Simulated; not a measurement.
`[CH3][GeH]1[SiH2][B]1F`. Charge 0, multiplicity 1.

Z-matrix (Å, degrees):
```
C
Ge 1 1.954
H 1 1.090 2 110.0
H 1 1.089 2 109.9 3 120.6
H 1 1.091 2 109.2 3 -119.6
Si 2 2.493 1 107.6 3 -87.3
B 2 2.048 1 130.3 3 -138.7
H 2 1.544 1 111.1 3 57.7
H 6 1.490 2 141.8 1 115.7
H 6 1.487 2 91.7 1 -14.0
F 7 1.317 2 129.3 1 -138.7
```

Q: What are the harmonic wavenumbers in cm⁻¹ at PBE0-D4/def2-TZVP (finite differences of forces, unscaled)? (Best estimate.)

A: the program gave: 85, 98, 134, 197, 239, 291, 375, 489, 508, 538, 562, 606, 633, 685, 799, 863, 908, 1255, 1344, 1450, 1453, 2105, 2190, 2225, 3066, 3155, 3174.

Q: Is this a minimum?

A: Yes, all 27 modes are real.

Q: Give the ideal-gas thermochemistry at 298.15 K and 1 bar (rigid rotor, harmonic oscillator; point group C1, symmetry number 1).

A: Zero-point energy 176.0 kJ/mol; H(298) − E = 200.3 kJ/mol; entropy 375.4 J/(mol·K), of which translation 171.2, rotation 117.1, vibration 87.1; G(298) − E = 88.4 kJ/mol. Modes under 100 cm⁻¹ are hindered rotations or soft bends, so the harmonic entropy is rough.

Q: And at 400, 500, 600, 800 and 1000 K?

A: 
| T (K) | H − E (kJ/mol) | S (J/mol/K) | G − E (kJ/mol) |
| --- | --- | --- | --- |
| 400 | 214.4 | 415.9 | 48.0 |
| 500 | 230.0 | 450.8 | 4.7 |
| 600 | 247.1 | 481.8 | -42.0 |
| 800 | 284.4 | 535.4 | -143.9 |
| 1000 | 325.0 | 580.6 | -255.6 |

Wall-clock times of runs on this molecule (11 atoms): PBE0-D4/def2-TZVP relaxation, 43 s; PBE0-D4/def2-TZVP vibrational analysis, 3.2 min. They ran on 4 threads of Arm Neoverse V1. The hosts were shared, and the program was a development build.
